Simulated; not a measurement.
Energy profile

The step: SiH₄O ([OH][SiH3]) + CH₄O ([CH3][OH]) → CH₆OSi ([CH3][O][SiH3]) + H₂O; bonds formed: Si1–O7, O2–H6; bonds broken: Si1–O2, H6–O7 (atoms numbered as in the saddle structure below).

Si1  (-1.147, 0.333, -0.285)
O2  (-1.212, -0.862, 1.182)
H3  (-0.582, 1.340, -1.269)
H4  (-1.588, -0.735, -1.219)
H5  (-2.212, 1.185, 0.328)
H6  (0.068, -0.575, 1.074)
O7  (0.564, 0.148, 0.395)
C8  (1.730, -0.045, -0.384)
H9  (-1.698, -0.538, 1.942)
H10  (2.604, 0.237, 0.204)
H11  (1.816, -1.087, -0.704)
H12  (1.658, 0.598, -1.263)
(Å)

Electronic energies by CCSD(T) at an estimated basis limit (MP2 extrapolated from triple and quadruple zeta, plus CCSD(T) − MP2 in triple zeta), on PBE0-D4/def2-TZVP structures; CH₈O₂Si, closed shell; no counterpoise correction. Basis: def2-TZVPP and def2-QZVPP; cores frozen in the correlated methods. Extrapolation: Hartree–Fock as exp(−7.88 √X), correlation as X^−2.97.

(1) Give the profile in kcal/mol, counted from the separated reactants. (To be estimated.)

No T1 diagnostic of these runs exceeds 0.012.

Answers

(1) The calculation gives:
```csv
point,kcal/mol
"separated: SiH₄O (linked as [OH][SiH3]; Si1, O2, H3, H4, H5, H9; singlet) + CH₄O (linked as [CH3][OH]; H6, O7, C8, H10, H11, H12; singlet)",0.00
start structure,-4.60
saddle,23.23
end structure,-6.38
"separated: CH₆OSi (linked as [CH3][O][SiH3]; Si1, H3, H4, H5, O7, C8, H10, H11, H12; singlet) + H₂O (O2, H6, H9; singlet)",-1.18
```

For scale, one of the runs: CCSD(T)/def2-TZVPP, 247 basis functions, launched by `dft run in.yaml --threads 4 --pin off --events-out ev --progress --plain --max-ram 9574MiB`. Hardware: 4 CPU threads of an Arm Neoverse V2, shared host. Wall time 90 s; peak host memory 5.2 GiB.
